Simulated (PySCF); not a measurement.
# Atomic charges by several schemes

Species: C8H9FO.
Cartesian coordinates in Å at the PBE0-D3(BJ)/def2-SVP level; atoms count from 1:
```
atom  x, y, z in Å
C1    -1.332    2.139   -1.066
C2    -1.045    1.120   -0.475
C3    -0.700   -0.072    0.244
C4    -1.456   -1.181    0.273
C5    -2.770   -1.332   -0.404
F6    -2.781   -2.474   -1.172
O7     0.431   -0.013    1.008
C8     1.645    0.184    0.401
C9     1.858    0.013   -0.907
C10    2.666    0.577    1.412
H11   -1.582    3.042   -1.592
H12   -1.087   -2.026    0.861
H13   -2.988   -0.462   -1.046
H14   -3.580   -1.421    0.344
H15    1.064   -0.300   -1.588
H16    2.852    0.186   -1.318
H17    2.721   -0.182    2.208
H18    3.655    0.686    0.952
H19    2.382    1.528    1.890
```

Density: PBE0/pcSseg-1 (PySCF); schemes: Mulliken, IAO, Hirshfeld and ESP-fitted. Isolated species at its PBE0-D3(BJ)/def2-SVP geometry (one conformer only).

Q: Tabulate the Mulliken, IAO, Hirshfeld and ESP-fitted charges.

A: In e; atoms taken as equivalent share a row and are averaged (×n: the atom named and its like, n in all):

| atom | environment | Mulliken | IAO | Hirshfeld | ESP-fitted |
| --- | --- | --- | --- | --- | --- |
| C1 | terminal alkyne carbon | -0.357 | -0.201 | -0.084 | -0.453 |
| C2 | alkyne carbon | +0.303 | -0.057 | -0.046 | +0.133 |
| C3 | vinylic carbon bearing oxygen | +0.106 | +0.181 | +0.084 | +0.065 |
| C4 | alkene CH carbon | -0.207 | -0.174 | -0.055 | -0.207 |
| C5 | sp3 C–F carbon | +0.250 | +0.040 | +0.024 | +0.129 |
| F6 | alkyl fluorine | -0.336 | -0.323 | -0.126 | -0.236 |
| O7 | ether oxygen | -0.458 | -0.309 | -0.089 | -0.283 |
| C8 | vinylic carbon bearing oxygen | -0.044 | +0.216 | +0.079 | +0.549 |
| C9 | terminal =CH2 carbon | -0.167 | -0.406 | -0.152 | -0.783 |
| C10 | allylic carbon | -0.190 | -0.423 | -0.117 | -0.626 |
| H11 | alkyne hydrogen | +0.075 | +0.208 | +0.103 | +0.324 |
| H12 | vinylic hydrogen | +0.124 | +0.171 | +0.056 | +0.177 |
| H13/H14 | methylene hydrogen | +0.121 | +0.148 | +0.045 | +0.074 |
| H15 | vinylic hydrogen | +0.142 | +0.157 | +0.035 | +0.266 |
| H16 | vinylic hydrogen | +0.121 | +0.156 | +0.046 | +0.253 |
| H17/H18/H19 | methyl hydrogen | +0.132 | +0.156 | +0.051 | +0.181 |

Mean size of the charges over all atoms: ESP-fitted 0.272 e, IAO 0.199 e, Mulliken 0.185 e, Hirshfeld 0.070 e. Each set sums to the total charge, 0, to within 0.001 e. The IAO scheme projects the occupied orbitals on a minimal set of polarised atomic orbitals and counts the electrons in each atom's part of it.

Lowest charge. The schemes don't all agree: Mulliken O7 (-0.458); IAO C10 (-0.423); Hirshfeld C9 (-0.152); ESP-fitted C9 (-0.783).

Highest charge. The schemes don't all agree: Mulliken C2 (+0.303); IAO C8 (+0.216); Hirshfeld H11 (+0.103); ESP-fitted C8 (+0.549).

Q: Sum the charges by element, for elements with more than one atom.

A: 
```
element  atoms  Mulliken     IAO  Hirshfeld  ESP-fitted
      C      8    -0.307  -0.825     -0.266      -1.192
      H      9    +1.101  +1.457     +0.481      +1.712
```

Q: How closely do the schemes follow one another over all atoms?

A: Correlation coefficient and root-mean-square difference: IAO with Hirshfeld 0.98, 0.147 e; IAO with ESP-fitted 0.92, 0.158 e; Hirshfeld with ESP-fitted 0.89, 0.266 e; Mulliken with IAO 0.76, 0.150 e; Mulliken with Hirshfeld 0.72, 0.167 e; Mulliken with ESP-fitted 0.68, 0.243 e.

Run time: the PBE0/pcSseg-1 NMR shielding run behind this (19 atoms in its input) needed 76 s on one thread of Arm Neoverse N1, with a peak memory of 1 GiB. The host was shared, so the time is rough.
